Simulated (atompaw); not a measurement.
**Logarithmic derivatives: mercury (Hg), PAW (atompaw)**

* Element: mercury (Hg)
* Generator: atompaw 4.2.0.5
* Type: PAW
* Functional: PBE
* Relativity: scalar-relativistic
* Frozen core: [Kr] 4d10 4f14
* Valence charge: 20
* Reference configuration: 5s2 5p6 5d10 6s0 6p0 (charge +2)
* Partial waves: 5s (bound): rc 1.55 bohr; 6s (bound, empty): rc 1.30 bohr; 5p (bound): rc 1.85 bohr; 6p (bound, empty): rc 1.90 bohr; 5d (bound): rc 1.85 bohr; 5d channel at -1.7 Ry: rc 1.85 bohr
* Local potential: ultrasoft scheme with l = 3 at 0.5 Ry, radius 1.68 bohr
* Core correction: smooth core density matched at 1.70 bohr
* Augmentation charge: sinc compensation charge, radius 1.65 bohr; PAW radius 1.90 bohr; waves and projectors: custom polynom gramschmidtortho

The phase is arctan(r·u′/u) with u = r·R(r), unwrapped; energies in Ry, scanned from -12 to 5 Ry. A pole is an energy at which the radial function vanishes at the test radius. The pseudo phase is shifted by a multiple of π to meet the all-electron one at the reference energy, and phase errors are pseudo minus all-electron; the curves can meet again beyond the range given. Levels narrower than the energy grid can be missing from the lists of poles.

Problem. For each channel, where are the poles, and over which energies does the pseudopotential scatter like the atom?

Solution.

```
channel  radius (bohr)  reference energy (Ry)  poles, all-electron  poles, pseudo  unbroken range about the reference energy with phases within 0.05 rad  phase error 1 Ry above the reference energy (rad)
      s           1.90                  -1.72          -9.97, 4.77    -9.97, 4.67                                                        the whole range                                             -0.001
      p           1.90                  -1.09                -5.94          -5.94                                                        the whole range                                             -0.002
      d           1.90                  -2.12                -0.81          -0.81                                                        the whole range                                             +0.000
```

Phases in the d channel:

```
E (Ry)  all-electron  pseudo
-12.00         1.405   1.405
-11.76         1.403   1.403
-11.52         1.401   1.401
-11.28         1.398   1.398
-11.04         1.396   1.396
-10.80         1.393   1.393
-10.56         1.391   1.391
-10.32         1.388   1.388
-10.08         1.385   1.385
 -9.84         1.382   1.383
 -9.60         1.379   1.379
 -9.36         1.376   1.376
 -9.12         1.373   1.373
 -8.88         1.369   1.369
 -8.64         1.365   1.365
 -8.40         1.361   1.361
 -8.16         1.356   1.356
 -7.92         1.352   1.352
 -7.68         1.347   1.347
 -7.44         1.341   1.341
 -7.20         1.335   1.335
 -6.96         1.329   1.329
 -6.72         1.321   1.321
 -6.48         1.314   1.314
 -6.24         1.305   1.305
 -6.00         1.295   1.295
 -5.76         1.284   1.284
 -5.52         1.272   1.272
 -5.28         1.258   1.258
 -5.04         1.241   1.241
 -4.80         1.222   1.222
 -4.56         1.198   1.198
 -4.32         1.169   1.169
 -4.08         1.131   1.131
 -3.84         1.082   1.082
 -3.60         1.013   1.013
 -3.36         0.912   0.912
 -3.12         0.751   0.751
 -2.88         0.472   0.472
 -2.64         0.002   0.002
 -2.40        -0.565  -0.565
 -2.16        -0.971  -0.971
 -1.92        -1.205  -1.205
 -1.68        -1.344  -1.344
 -1.44        -1.435  -1.435
 -1.20        -1.499  -1.499
 -0.96        -1.547  -1.547
 -0.72        -1.585  -1.585
 -0.48        -1.616  -1.616
 -0.24        -1.643  -1.643
  0.00        -1.667  -1.667
  0.24        -1.690  -1.690
  0.48        -1.711  -1.710
  0.72        -1.731  -1.731
  0.96        -1.751  -1.751
  1.20        -1.771  -1.771
  1.44        -1.792  -1.792
  1.68        -1.814  -1.814
  1.92        -1.838  -1.838
  2.16        -1.864  -1.864
  2.40        -1.893  -1.892
  2.64        -1.926  -1.925
  2.88        -1.964  -1.963
  3.12        -2.010  -2.008
  3.36        -2.064  -2.061
  3.60        -2.131  -2.127
  3.84        -2.216  -2.211
  4.08        -2.325  -2.317
  4.32        -2.467  -2.457
  4.56        -2.654  -2.639
  4.80        -2.891  -2.869
```

Timing: the atompaw run behind this took 11 s of wall time on one thread (processor not recorded).
